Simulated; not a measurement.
Nd+, 59 electrons, occupied as [Kr] 4d10 4f4 5s2 5p5.75 6s1 6p0.25 (fractional occupations, a model configuration).

Calculated with a radial shooting solver on a logarithmic mesh with Libxc functionals: Dirac Kohn-Sham, BP86, spin-unpolarised, spherical densities, finite nucleus; open shells fill j = l - 1/2 first; Fermi nuclear charge, rms radius 4.9123 fm.

Energy parts (hartree):
part                       energy
total                  -9630.4280
kinetic                10384.7147
electron-nucleus      -23512.8934
Hartree                 3722.1379
exchange-correlation    -224.3871

Orbitals (lengths in bohr, moments of r in powers of bohr):
| orbital | occ. | eigenvalue (hartree) | <1/r> |
|---|---|---|---|
| 1s1/2 | 2 | -1593.869 | 66.05 |
| 2s1/2 | 2 | -257.9020 | 15.63 |
| 2p1/2 | 2 | -244.0267 | 15.62 |
| 2p3/2 | 4 | -224.9066 | 14.03 |
| 3s1/2 | 2 | -56.15561 | 5.664 |
| 3p1/2 | 2 | -50.22530 | 5.578 |
| 3p3/2 | 4 | -46.40887 | 5.182 |
| 3d3/2 | 4 | -36.07346 | 5.052 |
| 3d5/2 | 6 | -35.24857 | 4.952 |
| 4s1/2 | 2 | -11.37687 | 2.352 |
| 4p1/2 | 2 | -9.13888 | 2.247 |
| 4p3/2 | 4 | -8.31168 | 2.115 |
| 4d3/2 | 4 | -4.63330 | 1.893 |
| 4d5/2 | 6 | -4.48728 | 1.860 |
| 4f5/2 | 4 | -0.33875 | 1.261 |
| 4f7/2 | 0 | -0.32378 | 1.245 |
| 5s1/2 | 2 | -1.75501 | 0.9041 |
| 5p1/2 | 2 | -1.15621 | 0.7941 |
| 5p3/2 | 3.75 | -1.04339 | 0.7476 |
| 6s1/2 | 1 | -0.32679 | 0.3204 |
| 6p1/2 | 0.25 | -0.22009 | 0.2621 |
| 6p3/2 | 0 | -0.20832 | 0.2516 |

The highest occupied level is 6p1/2 at -5.989 eV. The configuration is held as typed, so some empty levels lie below it. The density falls to 0.001 e/bohr^3 at r = 4.79 bohr. The electron density at the nucleus is 4.538e+05 e/bohr^3. Summed over all electrons, <r^2> = 65.06 bohr^2, which gives a Langevin (diamagnetic) susceptibility term of -51.5 x 10^-6 cm^3/mol.

The run behind this needed 0.23 s of wall time on one thread (processor not recorded).
